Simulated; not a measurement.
The same atomization along the group Mg, Zn, Cd.

Calculated with an electronic-structure code (gas phase, PBE0-D4/def2-TZVP geometries, no zero-point term in ΔE). CCSD(T)/CBS adds triple-zeta CCSD(T) − MP2 to the extrapolated MP2 energy (def2 sets, frozen cores). This one scheme is used for every species, atoms too. DFT in def2-TZVPP. Open shells (•) are unrestricted, without spin–orbit coupling. Spin–orbit coupling would lower the free atoms: a little for O, Si. Elements past krypton have def2 core potentials. For Cd, Mg outer-core shells are correlated without core-valence functions, so the limit isn't a true one: a few kJ/mol of doubt a bond, and 10 to 20 or more in all where bonds break to atoms. Scalar relativity is left out up to krypton. Each species was taken in one conformer, which may not be the lowest.

```csv
reaction,B2PLYP (eV),CCSD(T)/def2-SVP (eV),CCSD(T)/CBS(def2) (eV)
`[SiH3][O][Mg][O][SiH3]` → 6 H• + 2 O• + 2 Si• + Mg (atom),37.50,35.29,38.40
`[SiH3][O][Zn][O][SiH3]` → 6 H• + 2 O• + 2 Si• + Zn (atom),35.51,33.36,36.26
`[SiH3][O][Cd][O][SiH3]` → 6 H• + 2 O• + 2 Si• + Cd (atom),34.12,32.04,34.87
```

Largest T1 diagnostic: 0.017, for Zn (atom).

For atomizations the MP2-based limit and the directly extrapolated one differ by several kJ/mol either way, and by 10 to 25 for some Ge, Se and Sn compounds, so smaller differences from it don't rank the levels.

Wall times of runs on species here (11 atoms): PBE0-D4/def2-TZVPP single point (3 runs), 2.5 to 4.8 s each on 2 to 4 threads, plus one NVIDIA H100 GPU for 2 of the runs; PBE0-D4/def2-TZVP vibrational analysis (3 runs), 2 to 2.7 min each on 2 to 4 threads, plus one NVIDIA H100 GPU for 2 of the runs. They ran on AMD EPYC 7R13 or Arm Neoverse V2. The hosts and some GPUs were shared, so the times are rough. The program was a development build.
